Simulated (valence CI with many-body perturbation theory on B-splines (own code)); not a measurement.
# At13+: E2, M1 decay

Method: configuration interaction combined with many-body perturbation theory (CI+MBPT): four valence electrons over a frozen Dirac-Fock core [Xe] 4f14, a basis of 9 s, 9 p, 10 d, 8 f, 5 g, 3 h, 1 i functions for each j, with the one-electron correlation potential Σ1 (screened to all orders), the two-electron term Σ2, the three-electron term Σ3, Breit, model QED; selected single and double excitations, second order for the rest (own B-spline code, finite nucleus).

No measured spectrum was set against this ion. As an estimate, terms of the open shell hold to 2 to 4 % of their energy, and close levels can change places. The list stops below the first excitations out of the core. Only levels of the ground parity were solved; by the run's estimate the other parity begins above the list, which can be wrong where configurations are misplaced.

Lines 51 to 100 of 120 in falling wavelength, among levels below 57.827 eV, chosen from the decays that carry over 1 % of a level's rate. Wavelengths and rates use the calculated energies, so an error of 2000 cm⁻¹ moves a line at 224.1 nm by 4.5 % and its rate by three times that or more. Electric multipoles are in the length gauge, E1 and E2 with the static RPA response of the core. Weak lines are less certain than strong ones. Lines between different terms over intervals too small for the method are left out, as are lines whose strength nearly cancels. The highest levels of a list are the least certain. Branching is blank where the lifetime is uncertain.

Levels are named by their leading jj configuration (3d3/2^4 stands for four electrons in 3d with j = 3/2), which in mixed levels can hold well under half, so a name can repeat and another be missing. Letters in brackets count levels of one name in rising energy.

| λ vac (nm) | Upper | Lower | Type | A (s⁻¹) | Branch % |
| --- | --- | --- | --- | --- | --- |
| 226.5 | (5d3/2 5d5/2^3) J=3 [a] | (5d3/2^2 5d5/2^2) J=2 [a] | M1 | 1.38e+03 | 48.0 |
| 224.1 | (5d3/2 5d5/2^3) J=2 [a] | (5d3/2^2 5d5/2^2) J=2 [b] | M1 | 4.11e+02 | 15.3 |
| 221.4 | (5d3/2 5d5/2^3) J=2 [a] | (5d3/2^2 5d5/2^2) J=3 [b] | M1 | 6.34e+02 | 23.6 |
| 221.3 | (5d3/2 5d5/2^3) J=2 [b] | (5d3/2 5d5/2^3) J=3 [a] | M1 | 3.04e+02 | 13.7 |
| 221.1 | (5d3/2^2 5d5/2^2) J=4 [b] | (5d3/2^3 5d5/2) J=3 | M1 | 1.62e+02 | 69.3 |
| 217.8 | (5d3/2^2 5d5/2^2) J=3 [b] | (5d3/2^3 5d5/2) J=3 | M1 | 8.17e+01 | 10.4 |
| 217.6 | (5d3/2 5d5/2^3) J=6 | (5d3/2^2 5d5/2^2) J=5 | M1 | 6.86e+02 | 55.8 |
| 215.3 | (5d3/2 5d5/2^3) J=3 [b] | (5d3/2^2 5d5/2^2) J=2 [b] | M1 | 3.39e+02 | 17.6 |
| 215.3 | (5d3/2^2 5d5/2^2) J=2 [b] | (5d3/2^3 5d5/2) J=3 | M1 | 3.95e+00 | 1.3 |
| 212.8 | (5d3/2 5d5/2^3) J=3 [b] | (5d3/2^2 5d5/2^2) J=3 [b] | M1 | 6.68e+02 | 34.7 |
| 210.0 | (5d3/2 5d5/2^3) J=3 [c] | (5d3/2^2 5d5/2^2) J=2 [c] | M1 | 4.14e+02 | 26.6 |
| 209.7 | (5d3/2 5d5/2^3) J=3 [b] | (5d3/2^2 5d5/2^2) J=4 [b] | M1 | 2.41e+02 | 12.5 |
| 209.2 | (5d3/2 5d5/2^3) J=1 [b] | (5d3/2^2 5d5/2^2) J=2 [c] | M1 | 5.79e+02 | 22.2 |
| 208.4 | (5d3/2^2 5d5/2^2) J=4 [c] | (5d3/2^2 5d5/2^2) J=3 [a] | M1 | 5.02e+02 | 30.7 |
| 208.0 | (5d3/2 5d5/2^3) J=3 [c] | (5d3/2 5d5/2^3) J=4 [a] | M1 | 3.75e+02 | 24.1 |
| 207.8 | (5d3/2^2 5d5/2^2) J=4 [b] | (5d3/2^3 5d5/2) J=4 | M1 | 1.21e+01 | 5.2 |
| 207.1 | (5d3/2^2 5d5/2^2) J=2 [a] | (5d3/2^3 5d5/2) J=1 | M1 | 1.32e+03 | 78.1 |
| 204.9 | (5d3/2^2 5d5/2^2) J=3 [b] | (5d3/2^3 5d5/2) J=4 | M1 | 6.37e+02 | 81.4 |
| 196.4 | (5d3/2 5d5/2^3) J=0 | (5d3/2^2 5d5/2^2) J=1 | M1 | 1.64e+03 | 80.5 |
| 196.4 | (5d3/2 5d5/2^3) J=1 [a] | (5d3/2^2 5d5/2^2) J=2 [a] | M1 | 1.27e+03 | 32.7 |
| 196.1 | (5d3/2^2 5d5/2^2) J=4 [c] | (5d3/2^2 5d5/2^2) J=4 [a] | M1 | 9.41e+02 | 57.6 |
| 195.0 | (5d3/2 5d5/2^3) J=4 [b] | (5d3/2 5d5/2^3) J=4 [a] | M1 | 8.59e+02 | 32.1 |
| 191.7 | (5d3/2^2 5d5/2^2) J=3 [b] | (5d3/2^3 5d5/2) J=2 | M1 | 4.02e+01 | 5.1 |
| 189.8 | (5d3/2^2 5d5/2^2) J=2 [b] | (5d3/2^3 5d5/2) J=2 | M1 | 1.41e+02 | 46.0 |
| 188.0 | (5d3/2 5d5/2^3) J=5 | (5d3/2^2 5d5/2^2) J=4 [a] | M1 | 1.90e+02 | 14.4 |
| 187.8 | (5d3/2 5d5/2^3) J=2 [a] | (5d3/2^2 5d5/2^2) J=1 | M1 | 4.83e+02 | 18.0 |
| 186.6 | (5d3/2^2 5d5/2^2) J=2 [d] | (5d3/2^2 5d5/2^2) J=2 [a] | M1 | 1.14e+01 | 2.6 |
| 186.6 | (5d3/2 5d5/2^3) J=2 [b] | (5d3/2^2 5d5/2^2) J=2 [c] | M1 | 5.69e+02 | 25.7 |
| 177.7 | (5d3/2 5d5/2^3) J=1 [a] | (5d3/2^2 5d5/2^2) J=0 [a] | M1 | 1.46e+03 | 37.5 |
| 159.8 | (5d3/2 5d5/2^3) J=4 [a] | (5d3/2^3 5d5/2) J=3 | M1 | 3.97e+02 | 25.7 |
| 159.3 | (5d3/2 5d5/2^3) J=2 [a] | (5d3/2^2 5d5/2^2) J=3 [a] | M1 | 8.22e+02 | 30.6 |
| 158.6 | (5d3/2^2 5d5/2^2) J=2 [c] | (5d3/2^3 5d5/2) J=3 | M1 | 1.66e+03 | 76.5 |
| 155.3 | (5d3/2 5d5/2^3) J=1 [b] | (5d3/2^2 5d5/2^2) J=2 [b] | M1 | 6.73e+01 | 2.6 |
| 154.8 | (5d3/2 5d5/2^3) J=3 [b] | (5d3/2^2 5d5/2^2) J=3 [a] | M1 | 2.41e+02 | 12.5 |
| 152.8 | (5d3/2 5d5/2^3) J=3 [c] | (5d3/2^2 5d5/2^2) J=4 [b] | M1 | 5.85e+01 | 3.8 |
| 152.4 | (5d3/2 5d5/2^3) J=3 [b] | (5d3/2^2 5d5/2^2) J=2 [a] | M1 | 4.04e+01 | 2.1 |
| 148.3 | (5d3/2^2 5d5/2^2) J=2 [b] | (5d3/2^3 5d5/2) J=1 | M1 | 1.02e+02 | 33.4 |
| 147.9 | (5d3/2 5d5/2^3) J=3 [b] | (5d3/2^2 5d5/2^2) J=4 [a] | M1 | 2.99e+02 | 15.5 |
| 147.2 | (5d3/2 5d5/2^3) J=4 [b] | (5d3/2^2 5d5/2^2) J=3 [b] | M1 | 5.07e+02 | 19.0 |
| 144.3 | (5d3/2^2 5d5/2^2) J=2 [c] | (5d3/2^3 5d5/2) J=2 | M1 | 3.49e+02 | 16.1 |
| 140.0 | (5d3/2 5d5/2^3) J=3 [a] | (5d3/2^3 5d5/2) J=3 | M1 | 7.90e+01 | 2.7 |
| 137.0 | (5d3/2 5d5/2^3) J=1 [b] | (5d3/2^2 5d5/2^2) J=1 | M1 | 2.94e+02 | 11.2 |
| 134.6 | (5d3/2^2 5d5/2^2) J=0 [b] | (5d3/2^2 5d5/2^2) J=1 | M1 | 4.69e+02 |  |
| 131.1 | (5d3/2^2 5d5/2^2) J=4 [c] | (5d3/2^3 5d5/2) J=3 | M1 | 8.05e+01 | 4.9 |
| 128.7 | (5d3/2 5d5/2^3) J=3 [a] | (5d3/2^3 5d5/2) J=2 | M1 | 2.52e+02 | 8.7 |
| 126.9 | (5d3/2 5d5/2^3) J=2 [b] | (5d3/2^2 5d5/2^2) J=1 | M1 | 3.20e+02 | 14.5 |
| 126.4 | (5d3/2 5d5/2^3) J=4 [b] | (5d3/2^2 5d5/2^2) J=5 | M1 | 8.68e+02 | 32.5 |
| 123.6 | (5d3/2^2 5d5/2^2) J=2 [d] | (5d3/2^3 5d5/2) J=3 | E2 | 9.43e+00 | 2.2 |
| 122.9 | (5d3/2 5d5/2^3) J=5 | (5d3/2^3 5d5/2) J=4 | M1 | 1.40e+01 | 1.1 |
| 121.4 | (5d3/2 5d5/2^3) J=3 [c] | (5d3/2^2 5d5/2^2) J=3 [a] | M1 | 1.86e+02 | 12.0 |

Time and hardware: the run behind this took 3.5 min on one thread of Arm Neoverse V1. The host was shared with other jobs.
